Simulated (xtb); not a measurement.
C₇H₁₅, charge +1, singlet, geometry from GFN2-xTB (a state made from the parent by changing its charge); xtb with GFN2-xTB.

The xtb input:
```
$ xtb mol.xyz --gfn 2 --chrg 1 --acc 0.0001 --json

# file mol.xyz
22

C      2.93156522    -0.83185398     1.01251503
C      2.26884879    -0.23197949    -0.22489469
C      1.25953278     0.76974812     0.00572995
C      0.10591442     0.97337014    -0.80886193
C     -0.86202049     0.07167935     0.05920992
C     -2.28172790     0.22066413    -0.50761965
C     -3.22209799    -0.67730605     0.28378155
H      2.23150466    -1.48014098     1.53368996
H      3.26479907    -0.05936472     1.70019209
H      3.79191162    -1.42769989     0.72414742
H      1.95620691    -0.99491178    -0.94376323
H      3.04338467     0.36171671    -0.75153622
H      1.35630032     1.36849555     0.90753640
H     -0.28779027     1.98725508    -0.80767628
H      0.16535363     0.56456679    -1.81506205
H     -0.86628763     0.38496040     1.10352167
H     -0.55349450    -0.97140043     0.00011014
H     -2.60603454     1.25815471    -0.42992019
H     -2.28933410    -0.06544629    -1.55940417
H     -3.25016264    -0.39503852     1.33289034
H     -4.22584045    -0.57545062    -0.12235013
H     -2.93060553    -1.72162958     0.20846343
```

The log (banner, timings and long lists left out):

```
   ID    Z sym.   atoms
    1    6 C      1-7
    2    1 H      8-22

           -------------------------------------------------
          |                Calculation Setup                |
           -------------------------------------------------

           -------------------------------------------------
          |                 G F N 2 - x T B                 |
           -------------------------------------------------

          ...................................................
          :                      SETUP                      :
          :.................................................:
          :  # basis functions                  43          :
          :  # atomic orbitals                  43          :
          :  # shells                           29          :
          :  # electrons                        42          :
          :  max. iterations                   250          :
          :  Hamiltonian                  GFN2-xTB          :
          :  restarted?                      false          :
          :  GBSA solvation                  false          :
          :  PC potential                    false          :
          :  electronic temp.          300.0000000     K    :
          :  accuracy                    0.0001000          :
          :  -> integral cutoff          0.6500000E+02      :
          :  -> integral neglect         0.1000000E-11      :
          :  -> SCF convergence          0.1000000E-09 Eh   :
          :  -> wf. convergence          0.1000000E-07 e    :
          :  Broyden damping             0.4000000          :
          :  net charge                          1          :
          :  unpaired electrons                  0          :
          ...................................................

 iter      E             dE          RMSdq      gap      omega  full diag
   1    -22.3988112 -0.223988E+02  0.353E+00    4.17       0.0  T
   2    -22.4831656 -0.843543E-01  0.191E+00    1.40       1.0  T
   3    -22.4955846 -0.124190E-01  0.142E+00    2.52       1.0  T
   4    -22.5103970 -0.148123E-01  0.340E-01    1.58       1.0  T
   5    -22.5119447 -0.154775E-02  0.961E-02    1.75       1.0  T
   6    -22.5120017 -0.570055E-04  0.481E-02    1.73       1.0  T
   7    -22.5120070 -0.530554E-05  0.122E-02    1.74       1.8  T
   8    -22.5120078 -0.757087E-06  0.316E-03    1.74       6.8  T
   9    -22.5120078 -0.470328E-07  0.610E-04    1.74      35.0  T
  10    -22.5120078 -0.292873E-08  0.232E-04    1.74      91.9  T
  11    -22.5120078 -0.447926E-10  0.764E-05    1.74     279.0  T
  12    -22.5120078 -0.145555E-10  0.227E-05    1.74     941.1  T
  13    -22.5120078 -0.504485E-12  0.493E-06    1.74    4322.7  T
  14    -22.5120078 -0.245137E-12  0.159E-06    1.74   13408.7  T
  15    -22.5120078 -0.106581E-13  0.638E-07    1.74   33431.6  T
  16    -22.5120078 -0.710543E-14  0.141E-07    1.74  100000.0  T
  17    -22.5120078 -0.213163E-13  0.673E-08    1.74  100000.0  T
  18    -22.5120078  0.675016E-13  0.230E-08    1.74  100000.0  T

   *** convergence criteria satisfied after 18 iterations ***

         :::::::::::::::::::::::::::::::::::::::::::::::::::::
         ::                     SUMMARY                     ::
         :::::::::::::::::::::::::::::::::::::::::::::::::::::
         :: total energy             -22.157230311944 Eh    ::
         :: gradient norm              0.000028485792 Eh/a0 ::
         :: HOMO-LUMO gap              1.743218351612 eV    ::
         ::.................................................::
         :: SCC energy               -22.511982331949 Eh    ::
         :: -> isotropic ES            0.085447911028 Eh    ::
         :: -> anisotropic ES         -0.010754492735 Eh    ::
         :: -> anisotropic XC          0.018935459864 Eh    ::
         :: -> dispersion             -0.010922933635 Eh    ::
         :: repulsion energy           0.354752020005 Eh    ::
[...]
     5   6 C        3.901    -0.037    21.173     6.541
     6   6 C        3.801    -0.052    21.508     6.603
     7   6 C        3.755    -0.117    22.791     6.807
     8   1 H        0.925     0.079     1.988     2.205
     9   1 H        0.925     0.076     2.024     2.225
    10   1 H        0.925     0.086     1.918     2.166
    11   1 H        0.924     0.112     1.677     2.025
    12   1 H        0.922     0.180     1.206     1.717
    13   1 H        0.925     0.125     1.576     1.963
    14   1 H        0.925     0.115     1.653     2.011
    15   1 H        0.925     0.106     1.732     2.058
    16   1 H        0.924     0.081     1.966     2.193
    17   1 H        0.925     0.078     1.998     2.211
    18   1 H        0.925     0.069     2.096     2.264
    19   1 H        0.925     0.069     2.101     2.267
    20   1 H        0.925     0.062     2.177     2.307
    21   1 H        0.925     0.087     1.904     2.158
    22   1 H        0.925     0.061     2.188     2.313

 Mol. C6AA /au·bohr⁶  :       2882.960464
 Mol. C8AA /au·bohr⁸  :      62419.686469
 Mol. α(0) /au        :         80.564671

Wiberg/Mayer (AO) data.
largest (>0.10) Wiberg bond orders for each atom

 ---------------------------------------------------------------------------
     #   Z sym  total        # sym  WBO       # sym  WBO       # sym  WBO
 ---------------------------------------------------------------------------
     1   6 C    3.972 --     2 C    0.989    10 H    0.981     9 H    0.981
                             8 H    0.973
     2   6 C    3.980 --     3 C    1.203     1 C    0.989    11 H    0.936
                            12 H    0.798
     3   6 C    3.822 --     4 C    1.210     2 C    1.203    13 H    0.952
                             5 C    0.185    12 H    0.104
     4   6 C    3.973 --     3 C    1.210    15 H    0.957    14 H    0.946
                             5 C    0.798
     5   6 C    3.948 --    17 H    0.975    16 H    0.967     6 C    0.947
                             4 C    0.798     3 C    0.185
     6   6 C    3.967 --     7 C    0.999    18 H    0.975    19 H    0.974
                             5 C    0.947
     7   6 C    3.978 --     6 C    0.999    20 H    0.984    22 H    0.984
                            21 H    0.954
     8   1 H    0.993 --     1 C    0.973
     9   1 H    0.994 --     1 C    0.981
    10   1 H    0.992 --     1 C    0.981
    11   1 H    0.986 --     2 C    0.936
    12   1 H    0.953 --     2 C    0.798     3 C    0.104
    13   1 H    0.984 --     3 C    0.952
    14   1 H    0.987 --     4 C    0.946
    15   1 H    0.989 --     4 C    0.957
    16   1 H    0.993 --     5 C    0.967
    17   1 H    0.994 --     5 C    0.975
    18   1 H    0.995 --     6 C    0.975
    19   1 H    0.995 --     6 C    0.974
    20   1 H    0.996 --     7 C    0.984
    21   1 H    0.969 --     7 C    0.954
    22   1 H    0.996 --     7 C    0.984
 ---------------------------------------------------------------------------

Topologies differ in total number of bonds
Writing topology from bond orders to xtbtopo.mol

molecular dipole:
                 x           y           z       tot (Debye)
 q only:        1.071       0.386      -0.255
   full:        1.181       0.484      -0.262       3.312
molecular quadrupole (traceless):
                xx          xy          yy          xz          yz          zz
 q only:       15.021      -0.079      -7.294       0.836      -1.199      -7.727
  q+dip:       13.034      -0.385      -6.147       0.484       0.921      -6.887
   full:       13.713       0.456      -6.472       0.115      -0.246      -7.241

           -------------------------------------------------
          | TOTAL ENERGY              -22.157230311944 Eh   |
          | GRADIENT NORM               0.000028485792 Eh/α |
          | HOMO-LUMO GAP               1.743218351612 eV   |
           -------------------------------------------------

normal termination of xtb
```
